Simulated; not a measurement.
The uranium ion U23+, configuration [Xe] 4f14 5d1 (the NIST ground configuration). Calculated with a radial shooting solver on a logarithmic mesh with Libxc functionals: non-relativistic Kohn-Sham, LDA (Slater exchange, Perdew-Wang correlation), spin-unpolarised, spherical densities, point nucleus; relativity is left out, which matters for an element this heavy.

Unscreened Slater integrals over Kohn-Sham orbitals (cm^-1). Empty in this configuration: 6s.

integral,value
"F0(5d,5d)",257260
"F2(5d,5d)",137320
"F4(5d,5d)",95103
"F0(5d,5p)",263790
"F2(5d,5p)",141260
"G1(5d,5p)",179270
"G3(5d,5p)",114810
"F0(5d,5s)",266810
"G2(5d,5s)",139900
"F0(5d,4f)",321390
"F2(5d,4f)",95300
"F4(5d,4f)",48059
"G1(5d,4f)",27353
"G3(5d,4f)",29372
"G5(5d,4f)",24848
"F0(5d,6s)",191130
"G2(5d,6s)",23402
"F0(5p,5p)",271090
"F2(5p,5p)",146850
"F0(5p,5s)",274450
"G1(5p,5s)",190800
"F0(5p,4f)",334280
"F2(5p,4f)",104090
"G2(5p,4f)",30040
"G4(5p,4f)",28535
"F0(5p,6s)",193430
"G1(5p,6s)",19174
"F0(5s,5s)",278010
"F0(5s,4f)",340770
"G3(5s,4f)",30769
"F0(5s,6s)",194490
"G0(5s,6s)",13654
"F0(4f,4f)",581040
"F2(4f,4f)",302370
"F4(4f,4f)",195900
"F6(4f,4f)",142850
"F0(4f,6s)",217200
"G3(4f,6s)",9945.3
"F0(6s,6s)",164490

Derived for the open shells (J is the average intra-shell exchange parameter used in DFT+U). 5d: Racah B = F2/49 - 5 F4/441 = 1724 cm^-1, C = 35 F4/441 = 7548 cm^-1, C/B = 4.38, F4/F2 = 0.693, J = (F2 + F4)/14 = 16600 cm^-1.

The calculation behind this took 0.13 s of wall time on one thread (processor not recorded).
